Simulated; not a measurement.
Program: an electronic-structure code. Geometries: PBE0-D4/def2-TZVP. ΔE: electronic, gas phase. CCSD(T)/CBS adds triple-zeta CCSD(T) − MP2 to the extrapolated MP2 energy (def2 sets, frozen cores). For Br, Ti outer-core shells are correlated without core-valence functions, which leaves a few kJ/mol of doubt a bond. Scalar relativity is left out up to krypton. Each species was taken in one conformer, which may not be the lowest.

Reaction (redistribution): `[F][Ti]([F])([F])[Br]` + `CC[O][Al]([F])[F]` → `CC[O][Ti]([F])([F])[F]` + `[F][Al]([F])[Br]`

| species | CCSD/def2-TZVPP energy (Eh) |
| --- | --- |
| `[F][Ti]([F])([F])[Br]` | -3720.99529 |
| `CC[O][Al]([F])[F]` | -595.86384 |
| `CC[O][Ti]([F])([F])[F]` | -1302.47843 |
| `[F][Al]([F])[Br]` | -3014.39296 |

**Question.** Work out ΔE.

**Answer.** ΔE = (-1302.47843) + (-3014.39296) − (-3720.99529) − (-595.86384) = -0.01226 Eh = -32.2 kJ/mol. CCSD(T)/CBS gives -30.8 kJ/mol.

Largest T1 diagnostic among the species: 0.022, so the coupled-cluster value is less sure than usual.

At CCSD(T), def2-SVP lies −19.2 kJ/mol from the extrapolated value and def2-TZVPP +0.9 kJ/mol. In def2-TZVPP, CCSD(T) changes the Hartree–Fock value by +5.0 kJ/mol (the triples alone add +2.3 kJ/mol) and MP2 changes it by +6.6 kJ/mol.

Wall times of runs on species here: PBE0-D4/def2-TZVP vibrational analysis (4 runs), 28 s to 2.6 min each. They ran on 2 to 4 threads of AMD EPYC 7R13 or Arm Neoverse V2 (where recorded), plus one NVIDIA H100 GPU for one of the runs. Some shared hosts and GPUs; development build.
